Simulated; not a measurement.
Task: The table gives one normalised radial function P(r) = r R(r) of U+ in [Rn] 5f3 7s2 (r in bohr). Calculated with a radial shooting solver on a logarithmic mesh with Libxc functionals: scalar-relativistic Kohn-Sham, BLYP, spin-polarised, spherical densities, finite nucleus; open shells are filled with parallel spins first (spin-orbit coupling, left out, can overturn this in heavy ions); Fermi nuclear charge, rms radius 5.8571 fm.

| r | P |
|---|---|
| 0.001661 | 0.0898 |
| 0.002663 | 0.1126 |
| 0.004304 | 0.1293 |
| 0.0069 | 0.1237 |
| 0.01106 | 0.0726 |
| 0.01788 | -0.0416 |
| 0.02866 | -0.1709 |
| 0.04632 | -0.1590 |
| 0.07425 | 0.1112 |
| 0.12 | 0.2574 |
| 0.1924 | -0.2064 |
| 0.3084 | -0.2457 |
| 0.4984 | 0.5283 |
| 0.7991 | -0.0666 |
| 1.291 | -0.9976 |
| 2.07 | -0.5500 |
| 3.346 | -0.0733 |
| 5.364 | -0.0018 |
| 8.6 | 0.0000 |

Which n and l does it have? It may be an empty orbital.

Result: n = 6, l = 0: the number of nodes gives n - l - 1 = 5, the rise at small r (about r^(l+1), flatter next to the nucleus through relativity) gives l, and the extent must fit the shell. The curve is that of 6s up; the table hardly tells the two spins apart. 6s up: eigenvalue -55.661 eV, 5 radial nodes at r = 0.0154, 0.0633, 0.163, 0.358, 0.780 bohr, <r> = 1.47 bohr, 90 % of the charge inside 2.08 bohr.

Cost: the run behind this needed 0.37 s on one thread (processor not recorded).
